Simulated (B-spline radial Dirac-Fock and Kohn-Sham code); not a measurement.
Th⁴⁺: non-radiative channels of the 2p3/2 vacancy

System: the Th⁴⁺ ion, 1s2 2s2 2p6 3s2 3p6 3d10 4s2 4p6 4d10 4f14 5s2 5p6 5d10 6s2 6p6, inside a Watson sphere of charge -4 and radius 2.2 Å (a model of the Madelung potential; inside it an electron's potential energy is raised by 26.2 eV).

Input of the calculation (task.json; shells as n, l, electrons):

```json
{"items": [{
  "Z": 90,
  "q": 4,
  "cfg": [[1, 0, 2], [2, 0, 2], [2, 1, 6], [3, 0, 2], [3, 1, 6], [3, 2, 10], [4, 0, 2], [4, 1, 6], [4, 2, 10], [4, 3, 14], [5, 0, 2], [5, 1, 6], [5, 2, 10], [6, 0, 2], [6, 1, 6]],
  "A": 232,
  "rrms": 5.7848,
  "watson": [-4, 2.2],
  "do": ["binding", "quiet", "decay"],
  "holes": ["K", "L1", "L2", "L3", "M1", "M2", "M3", "M4", "M5", "N1", "N2", "N3", "N4", "N5", "N6", "N7"]
}]}
```

Run with: `python xray_run.py task.json out`

Method: a relativistic independent-particle model: LDA orbitals of the hole state, radiative multipoles to third order, Auger rates from the Coulomb interaction with a continuum orbital, Dirac-Fock energies. Computed with a radial B-spline solver. Kinetic energies are configuration averages from the vacuum level; the two-hole energies are estimated from single-hole states.

```
transition  kinetic energy (eV)  width (meV)  share (%)
   L3-M1M3               6960.7          136        3.0
   L3-M2M3               7301.9          233        5.2
   L3-M1M5               7664.7         33.6        0.8
   L3-M2M5               8012.0         93.4        2.1
   L3-M3M3               8089.4          265        5.9
   L3-M3M4               8643.6          301        6.7
   L3-M3M5               8808.8          389        8.7
   L3-M4M4               9193.9         42.7        1.0
   L3-M4M5               9352.4          824       18.4
   L3-M5M5               9514.7          517       11.5
   L3-M2N3              10422.3         39.4        0.9
   L3-M3N1              10841.3         35.8        0.8
   L3-M3N2              10999.0         55.5        1.2
   L3-M3N3              11208.3          109        2.4
   L3-M3N4              11461.1         67.0        1.5
   L3-M3N5              11500.1         84.9        1.9
   L3-M4N3              11766.8         46.6        1.0
   L3-M5N3              11926.0         68.5        1.5
   L3-M4N5              12059.3          129        2.9
   L3-M5N4              12179.3          158        3.5
   L3-M5N5              12219.3          187        4.2
   L3-M5N6              12554.4         44.0        1.0
   L3-M5N7              12565.7         38.1        0.9
   L3-M5O5              12837.4         34.1        0.8
```

The listed channels hold 88 % of the non-radiative rate. Summed by principal shells, of 4.48 eV in all: LMM 64.0 %, LMN 27.0 %, LMO 4.8 %, LNN 2.6 %, LNO 1.0 %, LMP 0.4 %.
